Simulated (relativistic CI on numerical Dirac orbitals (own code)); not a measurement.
# Hs XXIV: q coefficients and field-shift factors

Calculated at this level of theory: Dirac-Coulomb-Breit CI, KLI orbitals optimised for each configuration, derivatives by finite differences, unscaled Slater integrals, QED left out (own radial code, finite nucleus).

Configurations in the expansion (outside the closed core [Xe] 4f14 5d10): 5f5 6s2, 5f3 6s2 6p 7s, 5f3 6s2 7s2, 5f5 7s2. The list is cut by size and lacks configurations that can hold low levels.

With x = (α/α₀)² − 1 an excitation energy changes as ω = ω₀ + qx; K = 2q/ω₀ is the relative enhancement. Terms are leading LS components, so labels can repeat. The field-shift factor is F = δν/δ⟨r²⟩ for the transition from the lowest level.

Lowest level 5f5 6s2 4G°_5/2.

| Level | ω₀ (cm⁻¹) | q (cm⁻¹) | F (GHz/fm²) |
| --- | --- | --- | --- |
| 5f5 6s2 6H°_7/2 | 30363.5 | 36540 | 26.3 |
| 5f5 6s2 6H°_5/2 | 36409.6 | 33520 | 25.2 |
| 5f5 6s2 6F°_3/2 | 39183.3 | 34570 | 26.2 |
| 5f5 6s2 6F°_1/2 | 44008.7 | 38630 | 29.4 |
| 5f5 6s2 6H°_9/2 | 47466.3 | 45560 | 34.1 |
| 5f5 6s2 2L°_15/2 | 52408.6 | 32210 | 26.7 |
| 5f5 6s2 6H°_11/2 | 55035.2 | 41960 | 32.9 |
| 5f5 6s2 6F°_7/2 | 56957.3 | 48010 | 36.8 |
| 5f5 6s2 4I°_13/2 | 58589.9 | 39210 | 31.7 |
| 5f5 6s2 6F°_9/2 | 67300.0 | 47080 | 37.6 |
| 5f5 6s2 6F°_5/2 | 74162.6 | 52420 | 41.7 |
| 5f5 6s2 4G°_11/2 | 77334.5 | 52320 | 42.1 |
| 5f5 6s2 4I°_9/2 | 80680.8 | 62110 | 48.5 |

At this charge energies of transitions that change n are usually good to better than 1 %, and those within a shell (Δn = 0) to a few per cent. Terms inside the open d or f shell come out 10 to 20 % too wide with unscaled integrals.

**Question.** Which transition from the lowest level has the largest |K|?

**Answer.** 5f5 6s2 6H°_7/2 at 30363.5 cm⁻¹, K = 2.41.
